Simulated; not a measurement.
Reaction (formal exchange of groups at the Si–C bond): `C=NC[SiH3]` + `BC(=C)O` → `C=C(O)B[SiH3]` + `C=NC`

Gas-phase electronic energies from the program, PBE0-D4/def2-TZVP geometries. CBS: MP2 limit from def2 TZ/QZ plus the TZ coupled-cluster correction, frozen cores. Functionals use def2-TZVPP. One conformer a species, not always the lowest.

(1) Is it downhill or uphill in electronic energy at CCSD(T)/CBS, and by how much? (Estimate.)

(2) What do these levels give: PBE-D4, PBE0-D4, HF/def2-TZVPP, SCS-MP2/def2-TZVPP, MP2/def2-QZVPP, SCS-MP2/def2-QZVPP? (Best estimate.)

Largest T1 diagnostic among the species: 0.014.

Answers

(1) Computed: Uphill: ΔE = +0.05 eV.

(2) The calculation gave: PBE-D4 -0.06, PBE0-D4 -0.02, HF/def2-TZVPP 0.14, SCS-MP2/def2-TZVPP 0.12, MP2/def2-QZVPP 0.13, SCS-MP2/def2-QZVPP 0.13 eV.

From PBE to PBE0 (25 % exact exchange), in def2-TZVPP and without D4, ΔE moves by +0.04 eV.

Wall times of runs on species here: PBE0-D4/def2-TZVP vibrational analysis (3 runs), 58 s to 6.5 min each. They ran on 2 threads of Arm Neoverse V1 or Intel Xeon at 2.5 GHz (where recorded). Some shared hosts; development build.
